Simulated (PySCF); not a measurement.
Gas-phase reaction: 4 (CH3)2SiF2 + F2 → 4 CH3SiH3 + 2 C2F5

Method: PySCF energies plus ideal-gas RRHO corrections (1 bar). † marks an energy on the PBE0/def2-TZVP geometry and frequencies; other levels use their own. MP2 freezes the core. 6-31G* has spherical d functions here. Open shells (unrestricted): C2F5 (multiplicity 2); the rest are closed-shell singlets. B3LYP is the form with VWN-RPA correlation. C2F5: computed as isolated molecules; such fragments, hydroxides, amides, oligomers or adducts are transient or little studied in the gas. MP2 isn't extrapolated to the basis-set limit.

```json
[
 {"level": "B3LYP/6-31G*", "ΔH°(298 K), kJ": "?"},
 {"level": "BLYP/def2-TZVP†", "ΔH°(298 K), kJ": "1635"},
 {"level": "MP2/def2-SVP†", "ΔH°(298 K), kJ": "?"},
 {"level": "MP2/def2-TZVPP†", "ΔH°(298 K), kJ": "?"},
 {"level": "PBE/def2-TZVP†", "ΔH°(298 K), kJ": "1608"},
 {"level": "PBE0/def2-TZVP", "ΔH°(298 K), kJ": "1634"},
 {"level": "r2SCAN/def2-TZVP†", "ΔH°(298 K), kJ": "1672"},
 {"level": "ωB97M-V/def2-TZVP†", "ΔH°(298 K), kJ": "?"},
 {"level": "ωB97X-V/def2-TZVP†", "ΔH°(298 K), kJ": "1665"}
]
```

**Question.** What belongs in the gaps?

**Answer.** 
- B3LYP/6-31G*, ΔH°(298 K), kJ: 1541
- MP2/def2-SVP†, ΔH°(298 K), kJ: 1542
- MP2/def2-TZVPP†, ΔH°(298 K), kJ: 1815
- ωB97M-V/def2-TZVP†, ΔH°(298 K), kJ: 1716
